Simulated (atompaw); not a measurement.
Cutoff test, N, PAW (atompaw)

atompaw 4.2.0.5 input, output lines left out:

```
N 7
LDA-PW scalarrelativistic loggrid 1500 logderivrange -3 5 201
2 2 0 0 0 0
2 1 3
0 0 0
c
v
v
1
1.60 1.55 1.40 0.80
y
1.65
n
y
2.15
n
custom polynom gramschmidtortho gaussian
bessel
0.70
0.70
1.60
1.60
```

The pseudo-atom Hamiltonian at the reference potential is diagonalised in spherical Bessel functions j_l(qr) that vanish at 20 bohr, with q² up to the cutoff. All-electron valence levels (Ry): 2s -1.3539, 2p -0.5321.

**Question.** How do the lowest levels (Ry) of each channel move with the cutoff, and are there ghosts?

**Answer.**

```tsv
cutoff (Ry)	s #1	s #2	p #1	d #1	f #1	f #2	Σ f·Δε (mRy)
8	-0.3072	0.0261	-0.2170	0.0773	0.1193	0.2597	3038.8
15	-0.4951	0.0182	-0.4809	0.0773	0.1193	0.2597	1871.4
25	-0.8175	0.0075	-0.5308	0.0773	0.1193	0.2597	1076.8
40	-1.1815	-0.0036	-0.5318	0.0773	0.1193	0.2597	345.9
55	-1.3007	-0.0072	-0.5320	0.0773	0.1193	0.2597	106.6
80	-1.3457	-0.0086	-0.5321	0.0773	0.1193	0.2597	16.5
110	-1.3534	-0.0088	-0.5321	0.0773	0.1193	0.2597	1.1
160	-1.3537	-0.0088	-0.5321	0.0773	0.1193	0.2597	0.5
400	-1.3539	-0.0089	-0.5321	0.0773	0.1193	0.2597	0.0
```

Result: no extra level below or beside the all-electron valence levels (s, p, d, f tested); 10 mRy is reached at 90 Ry and 1 mRy at 120 Ry.

Cost: the atompaw run behind this took 1.7 s of wall time on one thread (processor not recorded).
